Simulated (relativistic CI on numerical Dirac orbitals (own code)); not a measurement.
Sensitivity of the levels of Mt XXXVIII to α and to the nuclear radius

Computed by Dirac-Coulomb-Breit CI, KLI orbitals optimised for each configuration, derivatives by finite differences, unscaled Slater integrals, QED left out (own radial code, finite nucleus).

Configuration list (outside the closed core [Kr] 4d10 4f14 5s2): 5p6.5d4, 5p6.5d3.5f, 5p5.5d5, 5p6.5d2.5f2, 5p6.5d2.6s2. Levels of other configurations are missing.

With x = (α/α₀)² − 1 an excitation energy changes as ω = ω₀ + qx; K = 2q/ω₀ is the relative enhancement. Terms are leading LS components, so labels can repeat. The field-shift factor is F = δν/δ⟨r²⟩ for the transition from the lowest level.

Lowest level 5p6.5d4 3P_0.

| Level | ω₀ (cm⁻¹) | q (cm⁻¹) | K | F (GHz/fm²) |
| --- | --- | --- | --- | --- |
| 5p6.5d4 5D_1 | 245538 | 275200 | 2.24 | 84 |
| 5p6.5d4 3F_4 | 281940 | 274300 | 1.95 | 86.7 |
| 5p6.5d4 5D_2 | 288219 | 279500 | 1.94 | 88.4 |
| 5p6.5d4 3F_3 | 296752 | 277800 | 1.87 | 88.7 |
| 5p6.5d4 5D_0 | 514295 | 549600 | 2.14 | 170 |
| 5p6.5d4 5D_2 | 514370 | 545500 | 2.12 | 169 |
| 5p6.5d4 3H_4 | 526331 | 550400 | 2.09 | 171 |
| 5p6.5d4 5D_3 | 529161 | 550800 | 2.08 | 171 |
| 5p6.5d4 3H_5 | 543040 | 548300 | 2.02 | 172 |
| 5p6.5d4 3D_1 | 552133 | 552100 | 2 | 173 |
| 5p6.5d4 1I_6 | 554114 | 548300 | 1.98 | 172 |
| 5p6.5d4 3F_3 | 560734 | 547100 | 1.95 | 173 |
| 5p6.5d4 3G_4 | 566020 | 550000 | 1.94 | 174 |
| 5p6.5d4 3F_2 | 567673 | 550300 | 1.94 | 174 |
| 5p6.5d4 3F_2 | 597882 | 550100 | 1.84 | 178 |
| 5p6.5d4 3F_4 | 613430 | 551700 | 1.8 | 178 |
| 5p6.5d4 1D_2 | 645214 | 555700 | 1.72 | 182 |
| 5p6.5d4 1S_0 | 687173 | 562200 | 1.64 | 188 |
| 5p6.5d4 5D_4 | 795136 | 823700 | 2.07 | 256 |
| 5p6.5d4 3F_3 | 796768 | 822600 | 2.06 | 256 |
| 5p6.5d4 3D_1 | 808751 | 822300 | 2.03 | 258 |
| 5p6.5d4 3G_5 | 818200 | 825300 | 2.02 | 259 |
| 5p6.5d4 3H_6 | 822190 | 824300 | 2.01 | 259 |

At this charge energies of transitions that change n are usually good to better than 1 %, and those within a shell (Δn = 0) to a few per cent. Terms inside the open d or f shell come out 10 to 20 % too wide with unscaled integrals.
